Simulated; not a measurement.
Se2+, 32 electrons, occupied as [Ar] 3d9.75 4s2 4p2 5p0.25 (fractional occupations, a model configuration). All-electron calculation, Dirac Kohn-Sham, PBE, spin-unpolarised, spherical densities, finite nucleus; open shells are shared between the two j in proportion to 2j + 1; Fermi nuclear charge, rms radius 4.14 fm. Program: a radial shooting solver on a logarithmic mesh with Libxc functionals.

Spin-orbit splittings of the eigenvalues, e(l+1/2) - e(l-1/2), with zeta = 2 splitting/(2l+1) and mean radii in bohr:

\begin{tabular}{lrrrrr}
shell & occ. & splitting (eV) & zeta (eV) & <r> j=l-1/2 & <r> j=l+1/2 \\ \hline
2p & 6 & 41.76 & 27.84 & 0.1685 & 0.1723 \\
3p & 6 & 5.912 & 3.941 & 0.5805 & 0.5909 \\
3d & 9.75 & 0.9106 & 0.3642 & 0.6201 & 0.6243 \\
4p & 2 & 0.5492 & 0.3662 & 1.922 & 1.951 \\
5p & 0.25 & 0.1039 & 0.06925 & 4.841 & 4.892 \\
\end{tabular}

The calculation behind this needed 0.13 s (wall time) on one thread (processor not recorded).
